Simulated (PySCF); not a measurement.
H₈Ga₂N₂, singlet, geometry from GFN2-xTB (such geometries of metal compounds can be far from the true shape). Base run: PBE0/STO-3G run with PySCF.

Input for PySCF:
```python
from pyscf import gto, scf, dft

mol = gto.M(
    atom='''
Ga    1.43325674   -0.04914120   -0.01242721
Ga   -1.43330578    0.04905814    0.00469389
N     0.04892703    1.42856293   -0.00184163
H     0.06542587    2.05140408   -0.81181597
H     0.07482363    2.04206859    0.81518357
H     2.19582426   -0.06052477    1.32822993
H     2.14622730   -0.08849423   -1.37917965
N    -0.04875191   -1.42826630    0.02946082
H    -0.07543448   -2.06835750   -0.76667550
H    -0.06420360   -2.02407951    0.85973660
H    -2.17881498    0.08933648    1.35435831
H    -2.16355380    0.05914519   -1.35343865
''',
    basis='sto-3g',
    verbose=4,
)

mf = dft.RKS(mol)
mf.xc = 'pbe0'
mf.kernel()
mf.analyze()
```

Each row names what was changed in the base input (with any setting that the change needs).

```csv
change,E (Eh),HOMO (eV),HOMO-LUMO gap (eV),dipole (D),core-seconds (rough),outcome
base,-3916.88703,-0.65,5.16,0.09,10,converged
functional = blyp; dispersion = d4,-,-,-,-,-,not converged
functional = m06,(withheld),(withheld),(withheld),0.09,10,converged
functional = tpss,-3917.49425,1.61,1.60,0.09,40,converged
"functional = pw91,pw91",-3917.51881,1.46,1.55,0.09,30,converged
functional = bhandhlyp,-3917.43097,-2.47,8.53,0.08,9,converged
functional = b97-1,-3917.19122,-0.29,4.68,0.09,8,converged
functional = camb3lyp,(withheld),(withheld),(withheld),0.09,20,converged
functional = pbe0; dispersion = d3bjm,-3916.90747,-0.65,5.16,0.09,9,converged
functional = b3lyp,-3917.41075,-0.32,4.56,0.09,9,converged
functional = wb97x_v,-,-,-,-,-,cut at the time limit
functional = pbe; dispersion = d3bjm,-3916.62567,1.56,1.50,0.09,20,converged
functional = revpbe,-3917.10437,1.58,1.53,0.09,20,converged
```

Q: Complete the blanks.

A: 
- functional = m06, E (Eh): -3917.23648
- functional = m06, HOMO (eV): -0.66
- functional = m06, HOMO-LUMO gap (eV): 5.42
- functional = camb3lyp, E (Eh): -3917.45169
- functional = camb3lyp, HOMO (eV): -2.14
- functional = camb3lyp, HOMO-LUMO gap (eV): 8.00

Absolute energies of different levels of theory aren't comparable as measures of quality.
